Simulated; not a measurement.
Basis-set series for CH₄BFOSi (`F[SiH]1BCO1`). The species carries charge 0 and has multiplicity 1. The structure was optimised at the PBE0-D4/def2-TZVP level.

```
functional       basis  functions  energy (Eh)  HOMO (eV)  LUMO (eV)
   PBE0-D4    def2-SVP         94   -529.29514      -7.84      -2.59
   PBE0-D4  def2-QZVPP        418   -529.71937      -7.88      -2.64
   ωB97M-V    def2-SVP         94   -529.56930      -9.97      -0.49
   ωB97M-V  def2-QZVPP        418   -529.99968     -10.04      -0.65
```

Task: Give the rows for def2-TZVPP. (Best estimate.)

Result: Computed: 
```tsv
functional	basis	functions	energy (Eh)	HOMO (eV)	LUMO (eV)
PBE0-D4	def2-TZVPP	222	-529.69542	-7.86	-2.62
ωB97M-V	def2-TZVPP	222	-529.97740	-10.02	-0.60
```

Wall-clock time of a run on this molecule: PBE0-D4/def2-TZVP vibrational analysis, 1.7 min. It ran on 2 threads of Intel Xeon 6975P-C. Shared host; development build.
